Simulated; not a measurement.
Reactions of C₄H₉ClGeO, SMILES `CC(C)(C)[O][Ge][Cl]`.

Gas-phase electronic energies from the program, PBE0-D4/def2-TZVP geometries. CCSD(T)/CBS is the MP2 limit (def2-TZVPP, def2-QZVPP) plus CCSD(T) − MP2 in def2-TZVPP, frozen cores. This one scheme is used for every species, atoms too. Double bonds are as drawn, so ΔE can hold a change between cis and trans. DFT in def2-TZVPP. Open shells (•) are unrestricted, without spin–orbit coupling. Spin–orbit coupling would lower the free atoms: a little for C, Cl, O; clearly for Ge. def2 core potentials past Kr. For Ga, Ge, Sn outer-core shells are correlated without core-valence functions, so the limit isn't a true one: a few kJ/mol of doubt a bond, and 10 to 20 or more in all where bonds break to atoms. Scalar relativity is left out up to krypton. Each species was taken in one conformer, which may not be the lowest.

```json
{"reaction": "`CC(C)(C)[O][Ge][Cl]` + `C/C=C/CC` → `C/C=C/C(C)C` + `CC(C)[O][Ge][Cl]`", "ωB97M-V (eV)": "0.13", "CCSD/CBS(def2) (eV)": "0.13", "PBE0-D4 (eV)": "0.11", "r2SCAN-D4 (eV)": "0.13"}
{"reaction": "`CC(C)(C)[O][Ge][Cl]` + H₂ → `CC(C)[O][Ge][Cl]` + CH₄", "ωB97M-V (eV)": "-0.55", "CCSD/CBS(def2) (eV)": "-0.57", "PBE0-D4 (eV)": "-0.58", "r2SCAN-D4 (eV)": "-0.56"}
{"reaction": "`CC(C)(C)[O][Ge][Cl]` + `C[O][Ga]([OH])[O]C` → `C[O][Ga]([O]C)[O]C` + `CC(C)[O][Ge][Cl]`", "ωB97M-V (eV)": "0.80", "CCSD/CBS(def2) (eV)": "0.82", "PBE0-D4 (eV)": "0.76", "r2SCAN-D4 (eV)": "0.78"}
{"reaction": "`CC(C)(C)[O][Ge][Cl]` + `[F][Ge]([SH])([SH])[SH]` → `CC(C)(C)[O][Ge][F]` + `[SH][Ge]([SH])([SH])[Cl]`", "ωB97M-V (eV)": "-0.10", "CCSD/CBS(def2) (eV)": "-0.08", "PBE0-D4 (eV)": "-0.07", "r2SCAN-D4 (eV)": "-0.05"}
{"reaction": "`CC(C)(C)[O][Ge][Cl]` + `CC(C)(C)[O][Ge][F]` → `[F][Ge][Cl]` + `CC(C)(C)[O][Ge][O]C(C)(C)C`", "ωB97M-V (eV)": "0.33", "CCSD/CBS(def2) (eV)": "0.29", "PBE0-D4 (eV)": "0.30", "r2SCAN-D4 (eV)": "0.29"}
{"reaction": "`CC(C)(C)[O][Ge][Cl]` + `C[Si]O` → `[CH3][Ge][Cl]` + `CC(C)(C)O[Si]O`", "ωB97M-V (eV)": "-0.49", "CCSD/CBS(def2) (eV)": "-0.51", "PBE0-D4 (eV)": "-0.47", "r2SCAN-D4 (eV)": "-0.45"}
{"reaction": "`CC(C)(C)[O][Ge][Cl]` + `[CH3][SnH]([OH])[SH]` → `C[O][SnH]([CH3])[SH]` + `CC(C)[O][Ge][Cl]`", "ωB97M-V (eV)": "0.76", "CCSD/CBS(def2) (eV)": "0.77", "PBE0-D4 (eV)": "0.73", "r2SCAN-D4 (eV)": "0.75"}
{"reaction": "`CC(C)(C)[O][Ge][Cl]` + NH₃ → `[NH2][Ge][Cl]` + `CC(C)(C)O`", "ωB97M-V (eV)": "0.20", "CCSD/CBS(def2) (eV)": "0.17", "PBE0-D4 (eV)": "0.18", "r2SCAN-D4 (eV)": "0.20"}
{"reaction": "`CC(C)(C)[O][Ge][Cl]` + H–F → `CC(C)(C)[O][Ge][F]` + HCl", "ωB97M-V (eV)": "-0.01", "CCSD/CBS(def2) (eV)": "0.04", "PBE0-D4 (eV)": "0.10", "r2SCAN-D4 (eV)": "0.01"}
{"reaction": "`CC(C)(C)[O][Ge][Cl]` → 4 C• + Cl• + Ge• + 9 H• + O•", "ωB97M-V (eV)": "64.58", "CCSD/CBS(def2) (eV)": "63.51", "PBE0-D4 (eV)": "64.71", "r2SCAN-D4 (eV)": "64.66"}
```

**Question.** Give the CCSD(T)/CBS values in the same order. (An estimate is asked.)

**Answer.** The program gave: 0.14, -0.52, 0.84, -0.08, 0.29, -0.48, 0.79, 0.22, 0.07, 64.51 eV.

Largest T1 diagnostic: 0.014, for `C[Si]O`.

Wall times of runs on species here (2 to 29 atoms): PBE0-D4/def2-TZVPP single point (23 runs), 0.05 to 17 s each on 2 to 11 threads, plus one NVIDIA H100 GPU for 9 of the runs; r2SCAN-D4/def2-TZVPP single point (23 runs), 0.2 to 18 s each on 2 to 11 threads, plus one NVIDIA H100 GPU for 9 of the runs; B97M-V/def2-TZVPP single point (20 runs), 0.15 to 23 s each on 2 to 11 threads, plus one NVIDIA H100 GPU for 6 of the runs; MP2/def2-QZVPP single point (17 runs), 3.7 to 63 s each on 2 to 11 threads, plus one NVIDIA H100 GPU for 9 of the runs; CCSD(T)/def2-TZVPP single point (23 runs), 0.1 s to 17 min each on 2 to 11 threads, plus one NVIDIA H100 GPU for 9 of the runs; PBE0-D4/def2-TZVP vibrational analysis (16 runs), 0.15 s to 6.2 min each on 2 to 4 threads, plus one NVIDIA H100 GPU for 3 of the runs. They ran on various AMD EPYC, Arm Neoverse and Intel Xeon processors (where recorded). Some hosts and some GPUs were shared, so the times are rough. The program was a development build.
